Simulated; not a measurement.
Relaxation of WH (multiplicity 6). Method: r2SCAN/def2-TZVP with def2 ECPs, unrestricted as run.

Input:
```yaml
crystal:
  periodic: [false, false, false]
  atoms:
    - { symbol: W, position_ang: [0.0007, 0.0005, -0.9674] }
    - { symbol: H, position_ang: [-0.0007, -0.0005, 0.9674] }
basis:
  gaussian: { orbitals: def2-TZVP }
hamiltonian:
  xc: r2scan
magnetization:
  spin_polarized: true
  initial_magnetization: 5
relax:
  f_tol: 0.004
  max_steps: 150
  escape_saddle: false
```

Output:

```
[...]
integrals: 0.01 GiB planned
368 factors; their error is unknown
mean field: 0.15 GiB planned
mean field evaluation 1: about -1837.5200 eV, gradient 1.5e1 eV
mean field evaluation 2: about -1837.2238 eV, gradient 1.8e1 eV
mean field evaluation 4: about -1838.9075 eV, gradient 1.3e0 eV
mean field evaluation 8: about -1838.9239 eV, gradient 7.0e-2 eV
mean field -1838.92393435 eV, -67.5792081200 hartree, gradient 1.8e-5 eV, S^2 8.799632; 0 other end points of the search recorded, 0 dependent functions left out
the calculation of the forces begins
reference -1838.92395074 eV, -67.5792087221 hartree; 10, 5 occupied and 36, 41 virtual orbitals, 368 factors
relax step   1: F+E_penalty+E_count = -1838.92393435 eV  Δ(F+E_penalty+E_count) = +0.000e0 eV  max|allowed force component| = 1.894e0 eV/Å  Δτ_max = 0.0000 Å  (30 SCF iters, accepted)
these checks for a lower state are left out or cut short: starts, cluster_reference, orbital_swaps, neighbouring_geometries, increment
integrals: 0.01 GiB planned
368 factors; their error is unknown
mean field: 0.15 GiB planned
mean field evaluation 16: about -1838.1261 eV, gradient 1.6e2 eV
mean field -1838.91166601 eV, -67.5787572669 hartree, gradient 9.9e-6 eV, S^2 8.766235; 0 other end points of the search recorded, 0 dependent functions left out
the calculation of the forces begins
reference -1838.91168240 eV, -67.5787578692 hartree; 10, 5 occupied and 36, 41 virtual orbitals, 368 factors
relax step   2: F+E_penalty+E_count = -1838.91166601 eV  Δ(F+E_penalty+E_count) = +1.227e-2 eV  max|allowed force component| = 3.351e0 eV/Å  Δτ_max = 0.1960 Å  (41 SCF iters, rejected (line search))
these checks for a lower state are left out or cut short: starts, cluster_reference, orbital_swaps, neighbouring_geometries, increment
integrals: 0.01 GiB planned
368 factors; their error is unknown
mean field: 0.15 GiB planned
mean field evaluation 32: about -1839.1617 eV, gradient 2.4e-5 eV
mean field -1839.16169405 eV, -67.5879456277 hartree, gradient 2.4e-5 eV, S^2 8.778320; 0 other end points of the search recorded, 0 dependent functions left out
the calculation of the forces begins
reference -1839.16171019 eV, -67.5879462211 hartree; 10, 5 occupied and 36, 41 virtual orbitals, 368 factors
relax step   3: F+E_penalty+E_count = -1839.16169405 eV  Δ(F+E_penalty+E_count) = -2.378e-1 eV  max|allowed force component| = 3.679e-1 eV/Å  Δτ_max = 0.0955 Å  (36 SCF iters, accepted)
these checks for a lower state are left out or cut short: starts, cluster_reference, orbital_swaps, neighbouring_geometries, increment
integrals: 0.01 GiB planned
368 factors; their error is unknown
mean field: 0.15 GiB planned
mean field -1839.16700675 eV, -67.5881408660 hartree, gradient 1.9e-5 eV, S^2 8.775805; 0 other end points of the search recorded, 0 dependent functions left out
the calculation of the forces begins
reference -1839.16702289 eV, -67.5881414591 hartree; 10, 5 occupied and 36, 41 virtual orbitals, 368 factors
relax step   4: F+E_penalty+E_count = -1839.16700675 eV  Δ(F+E_penalty+E_count) = -5.313e-3 eV  max|allowed force component| = 5.732e-2 eV/Å  Δτ_max = 0.0166 Å  (32 SCF iters, accepted)
these checks for a lower state are left out or cut short: starts, cluster_reference, orbital_swaps, neighbouring_geometries, increment
integrals: 0.01 GiB planned
368 factors; their error is unknown
mean field: 0.15 GiB planned
mean field -1839.16712700 eV, -67.5881452850 hartree, gradient 1.4e-5 eV, S^2 8.776107; 0 other end points of the search recorded, 0 dependent functions left out
the calculation of the forces begins
reference -1839.16714314 eV, -67.5881458782 hartree; 10, 5 occupied and 36, 41 virtual orbitals, 368 factors
relax step   5: F+E_penalty+E_count = -1839.16712700 eV  Δ(F+E_penalty+E_count) = -1.202e-4 eV  max|allowed force component| = 5.277e-4 eV/Å  Δτ_max = 0.0021 Å  (34 SCF iters, accepted)
integrals: 0.01 GiB planned
368 factors; their error is unknown
mean field: 0.15 GiB planned
mean field evaluation 64: about -1839.1671 eV, gradient 6.4e-4 eV
mean field -1839.16712700 eV, -67.5881452850 hartree, gradient 1.4e-5 eV, S^2 8.776107; 1 other end points of the search recorded, 0 dependent functions left out
the calculation of the forces begins
reference -1839.16714314 eV, -67.5881458782 hartree; 10, 5 occupied and 36, 41 virtual orbitals, 368 factors
Total energy: -1839.16714314 eV, -67.5881458782 hartree
Atom 0 at     0.000620     0.000443    -0.857369 Å, force     0.000000     0.000000    -0.000528 eV/Å
Atom 1 at    -0.000620    -0.000443     0.857369 Å, force    -0.000000    -0.000000     0.000528 eV/Å
Dipole moment:     0.000307     0.000220    -0.424745 e Å
```

Vibrations at the relaxed geometry, end of the output:

```
the calculation of the forces begins
reference -1839.16710241 eV, -67.5881443814 hartree; 10, 5 occupied and 36, 41 virtual orbitals, 368 factors
these checks for a lower state are left out or cut short: stability, starts, cluster_reference, orbital_swaps, neighbouring_geometries, increment
integrals: 0.01 GiB planned
368 factors; their error is unknown
mean field: 0.15 GiB planned
mean field -1839.16708333 eV, -67.5881436802 hartree, gradient 2.8e-6 eV, S^2 8.775925; 0 other end points of the search recorded, 0 dependent functions left out
the calculation of the forces begins
reference -1839.16709947 eV, -67.5881442734 hartree; 10, 5 occupied and 36, 41 virtual orbitals, 368 factors
Total energy: -1839.16714314 eV, -67.5881458782 hartree
Atom 0 at     0.000620     0.000443    -0.857368 Å, force     0.000000     0.000000    -0.000529 eV/Å
Atom 1 at    -0.000620    -0.000443     0.857368 Å, force    -0.000000    -0.000000     0.000529 eV/Å
Dipole moment:     0.000307     0.000220    -0.424746 e Å
Vibrations: 1913.87 cm⁻¹, zero-point energy 0.118645 eV
```

Outcome: the intended bonds are there; minimum. Spin–orbit coupling is left out, which matters for heavy atoms. No other multiplicity that converged ends lower. <S²> = 8.78. Bonds are judged by distance (1.2 times the sum of covalent radii, 1.32 for bridging hydrogen, 1.5 where pieces are held stiffly; atoms across a flat four-ring of two O, N, S or halogen bridges, and doubly bridged s-block atoms, are not joined).
